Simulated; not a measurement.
The numbers below are computed, except where a source is named.
Nd I, configuration [Xe] 4f4 6s2.

Code: a radial shooting solver on a logarithmic mesh with Libxc functionals. Model: Dirac Kohn-Sham, BLYP, spin-unpolarised, spherical densities, finite nucleus; open shells fill j = l - 1/2 first; Fermi nuclear charge, rms radius 4.9123 fm.

Energy parts (Ry):
| part | energy |
|---|---|
| total | -19260.3126 |
| kinetic | 20769.7057 |
| electron-nucleus | -47057.5592 |
| Hartree | 7475.3104 |
| exchange-correlation | -447.7695 |

Orbitals (lengths in bohr, moments of r in powers of bohr; <r^-3> diverges for s and p1/2; r(90%) holds 90 % of the orbital's charge):
1s1/2: occ. 2; eigenvalue (Ry) -3187.080; r(90%) 0.0426
2s1/2: occ. 2; eigenvalue (Ry) -515.2419; r(90%) 0.156
2p1/2: occ. 2; eigenvalue (Ry) -487.5082; r(90%) 0.139
2p3/2: occ. 4; eigenvalue (Ry) -449.2691; r(90%) 0.147; <r^-3> 7953
3s1/2: occ. 2; eigenvalue (Ry) -111.7337; r(90%) 0.391
3p1/2: occ. 2; eigenvalue (Ry) -99.88083; r(90%) 0.384
3p3/2: occ. 4; eigenvalue (Ry) -92.24911; r(90%) 0.402; <r^-3> 1633
3d3/2: occ. 4; eigenvalue (Ry) -71.58699; r(90%) 0.374; <r^-3> 270.3
3d5/2: occ. 6; eigenvalue (Ry) -69.93699; r(90%) 0.380; <r^-3> 244.0
4s1/2: occ. 2; eigenvalue (Ry) -22.18252; r(90%) 0.873
4p1/2: occ. 2; eigenvalue (Ry) -17.70998; r(90%) 0.908
4p3/2: occ. 4; eigenvalue (Ry) -16.05316; r(90%) 0.949; <r^-3> 355.4
4d3/2: occ. 4; eigenvalue (Ry) -8.70118; r(90%) 1.06; <r^-3> 49.00
4d5/2: occ. 6; eigenvalue (Ry) -8.40864; r(90%) 1.07; <r^-3> 43.73
5s1/2: occ. 2; eigenvalue (Ry) -2.94692; r(90%) 2.13
5p1/2: occ. 2; eigenvalue (Ry) -1.75621; r(90%) 2.45
5p3/2: occ. 4; eigenvalue (Ry) -1.53383; r(90%) 2.60; <r^-3> 47.01
6s1/2: occ. 2; eigenvalue (Ry) -0.24668; r(90%) 6.55
5d3/2: occ. 0; eigenvalue (Ry) -0.13606; r(90%) 5.43; <r^-3> 2.113
5d5/2: occ. 0; eigenvalue (Ry) -0.12397; r(90%) 5.64; <r^-3> 1.803
4f5/2: occ. 4; eigenvalue (Ry) -0.11854; r(90%) 2.01; <r^-3> 4.921
4f7/2: occ. 0; eigenvalue (Ry) -0.08916; r(90%) 2.07; <r^-3> 4.734
6p1/2: occ. 0; eigenvalue (Ry) -0.08790; r(90%) 9.24
6p3/2: occ. 0; eigenvalue (Ry) -0.07574; r(90%) 9.83; <r^-3> 2.562

The highest occupied level is 4f5/2 at -1.613 eV. The configuration is held as typed, so some empty levels lie below it. The electron density at the nucleus is 4.538e+05 e/bohr^3.

Run time: the run behind this took 0.24 s of wall time on one thread (processor not recorded).
